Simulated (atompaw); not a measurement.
**PBE PAW (atompaw) dataset for samarium (Sm), scalar-relativistic all-electron reference.**

Sm, PAW, made with atompaw 4.2.0.5 (PBE, scalar-relativistic). Core [Kr] 4d10, reference 4f6 5s2 5p6 5d0 6s1 6p0 (charge +1). Waves: 5s (bound): rc 1.70 bohr; 6s (bound): rc 3.00 bohr; 5p (bound): rc 1.75 bohr; 6p (bound, empty): rc 3.00 bohr; 5d (bound, empty): rc 3.00 bohr; 5d channel at -0.05 Ry: rc 3.00 bohr; 4f (bound): rc 1.75 bohr; 4f channel at 0.2 Ry: rc 1.75 bohr. Local part: troulliermartins scheme with l = 4 at 0 Ry, radius 2.40 bohr. Core correction: smooth core density matched at 2.90 bohr. Augmentation charge: besselshape compensation charge, radius 2.35 bohr; PAW radius 3.00 bohr; waves and projectors: custom polynom vanderbiltortho.

All-electron outer shells of the reference configuration (PBE, scalar-relativistic, ld1.x):

| shell | level (eV) | outermost node (bohr) | outermost maximum (bohr) |
| --- | --- | --- | --- |
| 4p | -253.55 | 0.30 | 0.56 |
| 4d | -134.88 | 0.28 | 0.59 |
| 5s | -49.43 | 0.69 | 1.27 |
| 5p | -29.37 | 0.74 | 1.43 |
| 4f | -8.56 | – | 0.61 |
| 6s | -8.42 | 1.69 | 3.44 |
| 5d | -7.20 | 0.84 | 2.09 |
| 6p | -5.31 | 2.02 | 4.36 |

**Question.** Estimate the cutoffs (Ry, on a coarse ladder) from which the occupation-weighted sum of valence levels, in a spherical-Bessel basis at the reference potential, stays within 10 and 1 mRy of its value at 400 Ry.

**Answer.** 55 Ry and 90 Ry.

**Question.** Does the potential have ghost states?

**Answer.** No extra level below or beside the all-electron valence levels (s, p, d, f tested).

**Question.** Is the overlap operator S = 1 + Σ q|β⟩⟨β| positive definite (Bessel basis up to 400 Ry)?

**Answer.** Yes: its lowest eigenvalue is 0.59 (p channel).

**Question.** Which valence shell sets the plane-wave cutoff?

**Answer.** 4f: its level needs 60 Ry to come within 1 mRy, against 21 Ry for 5s.

Time and hardware: the atompaw run behind this took 16 s on one thread (processor not recorded).
